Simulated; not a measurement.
`Cl[SiH2][SiH2][GeH3]` + `CB(C)[SiH3]` → `[SiH3][SiH2][GeH3]` + `CB([SiH3])CCl`  (redistribution)

Calculated with an electronic-structure code (gas phase, PBE0-D4/def2-TZVP geometries, no zero-point term in ΔE). CCSD(T)/CBS adds triple-zeta CCSD(T) − MP2 to the extrapolated MP2 energy (def2 sets, frozen cores). DFT in def2-TZVPP. B3LYP here is the variant with VWN-RPA as its local correlation; programs differ in this. For Ge outer-core shells are correlated without core-valence functions, which leaves a few kJ/mol of doubt a bond. Scalar relativity is left out up to krypton. Each species was taken in one conformer, which may not be the lowest. Close contacts that the SMILES don't draw, and that count in the energies: Cl···B 2.32 Å in `CB([SiH3])CCl`.

`Cl[SiH2][SiH2][GeH3]`:

```xyz
11

Cl   -0.345    2.447   -1.421
Si   -0.810    0.455   -1.713
Si    0.563   -0.818   -0.318
Ge    0.371   -0.022    1.917
H    -2.243    0.273   -1.368
H    -0.620    0.155   -3.155
H     0.145   -2.246   -0.396
H     1.972   -0.707   -0.785
H     0.888    1.420    2.011
H    -1.103   -0.050    2.354
H     1.184   -0.908    2.875
```

`CB(C)[SiH3]`:

Z-matrix (Å, degrees):
```
C
B 1 1.561
H 1 1.092 2 115.9
H 1 1.103 2 104.3 3 115.7
H 1 1.094 2 114.1 3 -129.1
C 2 1.560 1 120.7 3 153.1
Si 2 2.032 1 118.6 3 -25.5
H 6 1.094 2 114.5 1 17.0
H 6 1.093 2 114.8 1 145.5
H 6 1.103 2 105.1 1 -99.5
H 7 1.491 2 114.5 1 -162.0
H 7 1.493 2 111.8 1 -38.9
H 7 1.495 2 108.5 1 78.3
```

`[SiH3][SiH2][GeH3]`:

Cartesian coordinates in Å:
```
Si -0.432 1.886 0.370
Si -0.906 -0.386 0.094
Ge 1.079 -1.588 -0.434
H -1.659 2.658 0.701
H 0.153 2.432 -0.884
H 0.556 2.062 1.469
H -1.897 -0.566 -1.003
H -1.495 -0.936 1.347
H 2.113 -1.426 0.694
H 1.697 -1.047 -1.734
H 0.791 -3.088 -0.619
```

`CB([SiH3])CCl`:

Z-matrix (Å, degrees):
```
C
B 1 1.565
H 1 1.092 2 114.2
H 1 1.100 2 106.2 3 116.4
H 1 1.094 2 113.9 3 -126.2
Si 2 2.022 1 121.8 3 -37.4
C 2 1.569 1 119.6 3 145.3
Cl 2 2.317 1 111.2 3 88.6
H 6 1.490 2 112.4 1 49.8
H 6 1.495 2 109.0 1 -68.6
H 6 1.491 2 112.7 1 172.5
H 7 1.087 2 120.4 1 158.0
H 7 1.089 2 118.9 1 13.1
```

Q: Is it downhill or uphill in electronic energy at CCSD(T)/CBS, and by how much? (Estimate.)

A: Computed: Uphill: ΔE = +36.7 kcal/mol.

Q: What do these levels give: PBE-D4, r2SCAN-D4, B3LYP-D4, PBE, B3LYP, HF/def2-QZVPP? (Best estimate.)

A: The calculation gave: PBE-D4 34.7, r2SCAN-D4 36.9, B3LYP-D4 36.8, PBE 35.1, B3LYP 37.4, HF/def2-QZVPP 40.9 kcal/mol.

Largest T1 diagnostic among the species: 0.013.

From PBE to PBE0 (25 % exact exchange), in def2-TZVPP and without D4, ΔE moves by +1.5 kcal/mol. In def2-TZVPP, CCSD(T) changes the Hartree–Fock value by −5.2 kcal/mol (the triples alone add −1.2 kcal/mol) and MP2 changes it by −4.2 kcal/mol.

Wall times of runs on species here (11 to 13 atoms): PBE-D4/def2-TZVPP single point (4 runs), 1.9 to 5.5 s each; PBE0-D4/def2-TZVPP single point (4 runs), 2.2 to 7 s each; B3LYP-D4/def2-TZVPP single point (4 runs), 3.5 to 12 s each; MP2/def2-QZVPP single point (4 runs), 18 to 52 s each; PBE0-D4/def2-TZVP vibrational analysis (2 runs), 1.8 min each; CCSD(T)/def2-TZVPP single point (4 runs), 86 s to 6.4 min each. They ran on 4 threads of Arm Neoverse N1 or Arm Neoverse V2. The hosts were shared, so the times are rough. The program was a development build.
